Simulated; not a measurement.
Isolated molecules relaxed with PBE0-D4/def2-TZVP; ΔE leaves out vibrations. CBS: MP2 limit from def2 TZ/QZ plus the TZ coupled-cluster correction, frozen cores. This one scheme is used for every species. DFT in def2-TZVPP. HSE06 is defined as in plane-wave codes. Each species was taken in one conformer, which may not be the lowest.

`CCC(F)(F)F` + `OCF` → `FCOC(F)(F)F` + `CC`  (substitution at a C–C bond)

Q: Is it downhill or uphill in electronic energy at CCSD(T)/CBS, and by how much? (An estimate is asked.)

A: The calculation gave: Uphill: ΔE = +7.2 kcal/mol.

Q: What do these levels give: B97M-V, HSE06-D4, ωB97X-V, HF/def2-SVP, SCS-MP2/def2-QZVPP, CCSD/CBS(def2)? (Best estimate.)

A: The calculation gave: B97M-V 4.3, HSE06-D4 5.5, ωB97X-V 5.4, HF/def2-SVP 1.3, SCS-MP2/def2-QZVPP 7.0, CCSD/CBS(def2) 7.1 kcal/mol.

Largest T1 diagnostic among the species: 0.012.

In def2-TZVPP, CCSD(T) changes the Hartree–Fock value by +2.5 kcal/mol (the triples alone add +0.0 kcal/mol) and MP2 changes it by +3.2 kcal/mol. Leaving LDA and LC-ωPBE aside and taking each functional with its dispersion term where it has one, the values, not all of them listed here, spread over 1.8 kcal/mol, from B97M-V to BLYP-D4. LDA lies −0.7 kcal/mol from PBE without D4. At CCSD(T), def2-SVP lies −5.0 kcal/mol from the extrapolated value and def2-TZVPP −1.4 kcal/mol.

Wall times of runs on species here (6 to 8 atoms): HSE06-D4/def2-TZVPP single point, 1 s; CCSD(T)/def2-QZVPP single point, 4.8 min. They ran on 2 threads (processor not recorded). The program was a development build.
